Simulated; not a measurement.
**Redistribution: CBr2F2 + C2HF3 → CBrF3 + C2HBrF2**

Species: CBr2F2 (dibromodifluoromethane) `FC(F)(Br)Br`, singlet; C2HF3 (trifluoroethylene) `FC=C(F)F`, singlet; CBrF3 (bromofluoroform) `FC(F)(F)Br`, singlet; C2HBrF2 `F/C=C(\F)Br`, singlet. The partners trade Br for F; both sit on C, so the bond types are kept.

Shapes, held fixed at every level: PBE0-D4/def2-TZVP. Programs: an electronic-structure code. Electronic energies: no zero-point or thermal term.

```csv
level,kind,ΔE (kJ/mol),less CCSD(T)/def2-TZVPP
HF/def2-TZVPP,Hartree–Fock,-53.0,-4.8
PBE-D4/def2-TZVPP,GGA,-39.3,+8.9
r2SCAN-D4/def2-TZVPP,meta-GGA,-44.6,+3.6
B3LYP-D4/def2-TZVPP,global hybrid,-40.6,+7.6
PBE0-D4/def2-TZVPP,global hybrid,-43.9,+4.3
wB97M-V/def2-TZVPP,range-separated hybrid,-44.2,+4.0
CCSD/def2-TZVPP,coupled cluster or CI,-49.0,-0.8
CCSD(T)/def2-TZVPP,coupled cluster or CI,-48.2,0.0
```

The highest level, CCSD(T)/def2-TZVPP, gives ΔE = -48.2 kJ/mol; the levels span -53.0 to -39.3. The column of differences is taken from that level and isn't an error. No measured value is set beside it here. Relativity is left out for Br. Outer-core shells of Br are correlated, in sets that cover them unevenly.

Timing: 27 timed runs behind this (inputs of 5 to 6 atoms) took 1.1 s to 4.1 min of wall time each (median 4.7 s), on 2 to 4 threads of Arm Neoverse V2 or Intel Xeon at 2.6 GHz (where recorded). Some hosts were shared with other jobs. The program was a development build.
